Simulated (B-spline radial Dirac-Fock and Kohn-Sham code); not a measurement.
Calculated with an atomic code on a B-spline grid, using multi-electron Dirac-Fock with separately optimised hole states, Breit and Lamb-shift corrections added in first order. Free neutral atoms.

Q: Order these X-ray lines by photon energy, lowest first.
A. U Mα2
B. In Lℓ
C. Lu Lℓ
D. Sm Lβ15
E. Ce Lη
F. Cd Lβ3

A: B (2902.0 eV), A (3162.9 eV), F (3405.3 eV), E (4724.0 eV), D (6578.0 eV), C (6746.2 eV).
